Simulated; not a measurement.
Rg, configuration [Rn] 5f14 6d9 7s1 7d1 (a chosen configuration; the ground configuration is not known).

All-electron calculation, scalar-relativistic Kohn-Sham, B86b exchange with PBE correlation, spin-unpolarised, spherical densities, point nucleus. Program: a radial shooting solver on a logarithmic mesh with Libxc functionals.

Energy parts (hartree):
| part | energy |
|---|---|
| total | -45926.2507 |
| kinetic | 61416.2900 |
| electron-nucleus | -123017.7219 |
| Hartree | 16350.3573 |
| exchange-correlation | -675.1761 |

Orbitals (lengths in bohr, moments of r in powers of bohr; <r^-3> diverges for s and p1/2; r(max) is where P^2 peaks):
orbital  occ.  eigenvalue (hartree)      <r^4>   <1/r>    r(max)  <r^-3>
1s          2             -6944.608  6.429e-08   187.6  0.005326       -
2s          2             -1407.935  7.884e-06   44.09   0.03465       -
2p          6             -1055.933  9.647e-06   30.99   0.03225  111500
3s          2             -376.0784  0.0002818   15.65    0.1004       -
3p          6             -282.2707  0.0004214   12.12    0.1093   29250
3d         10             -225.9726  0.0003395   10.92   0.09051    2591
4s          2             -106.8127   0.005284   6.814    0.2228       -
4p          6             -76.54432   0.008659   5.502    0.2499    8455
4d         10             -55.11707    0.01055   4.923    0.2527   705.3
4f         14             -35.07004   0.009663   4.565    0.2131   165.4
5s          2             -27.45847    0.07724   3.213    0.4450       -
5p          6             -17.45554     0.1430   2.611    0.5110    2392
5d         10              -9.70011     0.2480   2.227    0.5625   175.4
6s          2              -4.96545      1.395   1.447    0.8868       -
5f         14              -2.60034     0.6540   1.779    0.6258   29.26
6p          6              -2.33888      3.749   1.098     1.084   460.5
7s          1              -0.52480      64.07  0.5293     2.083       -
6d          9              -0.48442      23.04  0.7308     1.431   18.16
7p          0              -0.16123      486.3  0.3288     3.081   32.73
7d          1              -0.02666      23030  0.1127     9.454  0.1582

The highest occupied level is 7d at -0.726 eV. The configuration is held as typed, so some empty levels lie below it. The density falls to 0.001 e/bohr^3 at r = 4.10 bohr. Summed over all electrons, <r^2> = 191.2 bohr^2, which gives a Langevin (diamagnetic) susceptibility term of -151 x 10^-6 cm^3/mol.

The run behind this took 0.26 s (wall time) on one thread (processor not recorded).
